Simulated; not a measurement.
Values are calculated unless marked as measured or tabulated.
All-electron atom: the iridium ion Ir2+ in [Xe] 4f14 5d7 (the NIST ground configuration). Level of theory: scalar-relativistic Kohn-Sham, PBE, spin-polarised, spherical densities, point nucleus; open shells are filled with parallel spins first (spin-orbit coupling, left out, can overturn this in heavy ions) (a radial shooting solver on a logarithmic mesh with Libxc functionals).

Normalised radial functions P(r) = r R(r), r in bohr:

r          4f up  4f down  5d down
0.001161  0.0000   0.0000   0.0000
0.001548  0.0000   0.0000   0.0000
0.002065  0.0000   0.0000   0.0000
0.002754  0.0000   0.0000   0.0001
0.003673  0.0000   0.0000   0.0002
0.004899  0.0000   0.0000   0.0005
0.006482  0.0000   0.0000   0.0010
0.008645  0.0001   0.0001   0.0022
0.01153   0.0002   0.0002   0.0046
0.01538   0.0005   0.0005   0.0096
0.02051   0.0015   0.0015   0.0193
0.02736   0.0042   0.0042   0.0376
0.03649   0.0110   0.0111   0.0693
0.04867   0.0280   0.0280   0.1188
0.06491   0.0668   0.0669   0.1842
0.08658   0.1485   0.1487   0.2476
0.1155    0.3016   0.3022   0.2663
0.154     0.5493   0.5503   0.1835
0.2054    0.8771   0.8787  -0.0244
0.274     1.2023   1.2043  -0.2797
0.3654    1.3877   1.3898  -0.4026
0.4874    1.3283   1.3302  -0.2426
0.6449    1.0588   1.0596   0.1490
0.8601    0.6895   0.6876   0.5860
1.147     0.3612   0.3570   0.8345
1.53      0.1469   0.1431   0.8150
2.041     0.0440   0.0422   0.6118
2.722     0.0089   0.0085   0.3590
3.63      0.0011   0.0010   0.1577
4.842     0.0001   0.0001   0.0469

4f up: eigenvalue -79.883 eV, 0 radial nodes, <r> = 0.536 bohr, 90 % of the charge inside 0.871 bohr. 4f down: eigenvalue -79.572 eV, 0 radial nodes, <r> = 0.534 bohr, 90 % of the charge inside 0.867 bohr. 5d down: eigenvalue -23.220 eV, 2 radial nodes at r = 0.200, 0.586 bohr, <r> = 1.63 bohr, 90 % of the charge inside 2.53 bohr.

Run time: the calculation behind this took 0.34 s on one thread (processor not recorded).
